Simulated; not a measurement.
Bk III, 95 electrons, occupied as [Rn] 5f9. All-electron calculation, scalar-relativistic Kohn-Sham, MS2 meta-GGA, spin-polarised, spherical densities, finite nucleus; open shells are filled with parallel spins first (spin-orbit coupling, left out, can overturn this in heavy ions); meta-GGA in the generalised Kohn-Sham scheme; Fermi nuclear charge, rms radius 5.82 fm (estimated from 0.836 A^(1/3) + 0.57 fm). Program: a radial shooting solver on a logarithmic mesh with Libxc functionals.

Normalised radial functions P(r) = r R(r), r in bohr:

r,6s down
0.001562,0.1004
0.001833,0.1085
0.002134,0.1160
0.002504,0.1235
0.002939,0.1301
0.003449,0.1353
0.004015,0.1384
0.004711,0.1389
0.005529,0.1358
0.006436,0.1286
0.007553,0.1154
0.008864,0.0957
0.0104,0.0687
0.01211,0.0360
0.01421,-0.0053
0.01668,-0.0522
0.01941,-0.0991
0.02278,-0.1460
0.02673,-0.1839
0.03137,-0.2044
0.03652,-0.1999
0.04286,-0.1630
0.0503,-0.0907
0.05856,0.0061
0.06872,0.1223
0.08064,0.2266
0.09463,0.2852
0.1102,0.2695
0.1293,0.1636
0.1517,-0.0188
0.1766,-0.2148
0.2073,-0.3679
0.2432,-0.3886
0.2854,-0.2396
0.3323,0.0287
0.3899,0.3444
0.4576,0.5534
0.5327,0.5475
0.6251,0.2983
0.7336,-0.1223
0.8609,-0.5726
1.002,-0.8955
1.176,-1.0426
1.38,-0.9921
1.607,-0.8166
1.886,-0.5779
2.213,-0.3535
2.597,-0.1860
3.023,-0.0867
3.547,-0.0324
4.163,-0.0098
4.846,-0.0025
5.687,-0.0005
6.674,-0.0001
7.832,0.0000
9.118,0.0000
10.7,0.0000

6s down: eigenvalue -66.784 eV, 5 radial nodes at r = 0.0139, 0.0580, 0.149, 0.328, 0.703 bohr, <r> = 1.34 bohr, 90 % of the charge inside 1.91 bohr.

The calculation behind this took 0.38 s of wall time on one thread (processor not recorded).
